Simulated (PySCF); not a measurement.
Constitutional and geometric isomers with formula CH3BN2. Gas-phase values, no solvent. One relaxed conformer stands for each flexible species; it need not be the lowest. Strings in code marks are SMILES.

Calculation: PBE-D3(BJ)/def2-TZVP // r2SCAN-D4/def2-TZVP run with PySCF. All candidates: neutral, multiplicity 1. Excitations are Tamm–Dancoff values on a coarser integration grid. The basis has no diffuse functions, so Rydberg states are missing or too high.

The T1 excitation (TDA) is 0.93 eV, the brightest of the four lowest singlets (TDA) comes out as 5.40 eV and the LUMO is -2.74 eV.

Problem. Which member has these values?
A. `N=C=BN`
B. `BNC#N`
C. `N#CBN`
D. `[H]/N=C\B=N`

Solution. A, `N=C=BN`. The others give `BNC#N`: 4.65 eV, 5.95 eV, -2.32 eV; `[H]/N=C\B=N`: 3.23 eV, 5.37 eV, -2.70 eV; `N#CBN`: 4.81 eV, 6.62 eV, -2.42 eV
